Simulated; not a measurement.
trans-OsMe2(PF3)4 (C₂H₆F₁₂OsP₄). Charge 0, multiplicity 1. Geometry r2SCAN-D4/def2-SVP, basis def2-TZVP.

| run | HOMO (eV) | LUMO (eV) |
| --- | --- | --- |
| A | -7.52 | -1.09 |
| B | -6.39 | -2.03 |
| C | -6.61 | -1.76 |
| D | -7.27 | -1.33 |

In the def2 sets Os takes a core potential; there is no spin–orbit coupling. B3LYP takes the VWN-RPA correlation. Single mean-field runs in def2-TZVP are fitted with def2-universal-jkfit. Another isomer (singlet) lies 0.62 eV lower at PBE0-D4/def2-TZVP; other spin states weren't run for this one.

**Question.** The runs used B3LYP, PBE, PBE0, r2SCAN. Estimate which is which.

**Answer.** A PBE0 (25 % exact exchange); B PBE (0 % exact exchange); C r2SCAN (0 % exact exchange); D B3LYP (20 % exact exchange). Exact exchange lowers occupied and raises empty levels; among semilocal functionals meta-GGAs tend to open the gap a little, and such runs are hard to tell apart. The gap grows from 4.36 eV (PBE) to 6.43 eV (PBE0).

Time and hardware: 4 timed runs behind this (inputs of 25 atoms) took 6 to 9.5 s of wall time each, on one NVIDIA H100 GPU, with 2 threads of AMD EPYC 7R13. The hosts and some GPUs were shared with other jobs. The program was a development build.
